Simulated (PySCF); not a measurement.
**Dipole moment and polarisability of `C=Cn1cnnc1F`**

C4H4FN3.
Geometry (GFN2-xTB, Å), atoms numbered from 1 in this order:
```xyz
12
C4H4FN3 angstrom
C     -2.031   -0.169   -0.236
C     -0.964    0.591   -0.057
N      0.340    0.110    0.044
C      0.845   -1.165   -0.011
N      2.131   -1.158    0.130
N      2.539    0.117    0.284
C      1.480    0.850    0.231
F      1.415    2.161    0.337
H     -3.006    0.276   -0.304
H     -1.975   -1.240   -0.319
H     -1.022    1.668    0.027
H      0.251   -2.042   -0.152
```

Level: B3LYP/def2-SVPD (PySCF), static field, nuclei fixed, core orbitals frozen in the response. The polarisability tensor in these axes (au):

```
x   92.87  2.79  5.86
y    2.79 68.02  2.62
z    5.86  2.62 41.79
```

Question: Give the principal values, the mean and the anisotropy Δα = √{½[(α1 − α2)² + (α2 − α3)² + (α1 − α3)²]}.

Answer: Principal values 40.93, 67.85 and 93.90 au; mean 67.56 au = 10.01 Å³ = 11.14 × 10⁻⁴⁰ C²·m²/J; Δα = 45.87 au (68 % of the mean).

Question: What is the dipole moment, and where does it point?

Answer: (-5.28, 0.35, -0.54) D, 5.32 D in size, pointing from the negative to the positive side. Measured along this direction, the outermost atoms are N6 at the negative end and H9 at the positive end.

Question: Refractivity n − 1 of an ideal gas of it at 500 K and 1 atm, from the electronic α?

Answer: N = p/kT = 1.4678 × 10¹⁹ cm⁻³, so n − 1 = 2π × N × 10.01 × 10⁻²⁴ cm³ = 923 × 10⁻⁶ at long wavelengths, for an ideal gas.

Question: Along which axes do the principal values lie, and how far do the nuclei extend along each?

Answer: Largest value along (0.99, 0.12, 0.12), where the nuclei span 5.52 Å; middle along (-0.13, 0.99, 0.07), 4.05 Å; least along (-0.11, -0.08, 0.99), 0.01 Å. The response follows the extents in order.

Question: What depolarisation ratio follows for Rayleigh scattering of linearly polarised light, taking the static tensor?

Answer: ρ = 3Δα²/(45ᾱ² + 4Δα²) = 6312.5/(205400 + 8416.6) = 0.0295.

Question: Traceless (Buckingham) quadrupole moment about the centre of nuclear charge: eigenvalues?

Answer: -6.89, 1.22, 5.68 D·Å. The values depend on the origin, since the dipole doesn't vanish. The electronic extent ⟨r²⟩ about the same centre is 845 bohr², a root-mean-square distance of 2.02 Å for the 58 electrons.

Question: Estimate the molar refractivity from the static electronic polarisability.

Answer: Lorentz–Lorenz: R = (4π/3)N_A α = 2.5225 cm³/(mol·Å³) × 10.01 Å³ = 25.3 cm³/mol, in the limit of long wavelengths.

Geometry: GFN2-xTB, one conformer, isolated molecule.

Time and hardware: the TDDFT B3LYP/def2-SVPD run behind this (12 atoms in its input) needed 82 s on one thread (processor not recorded).
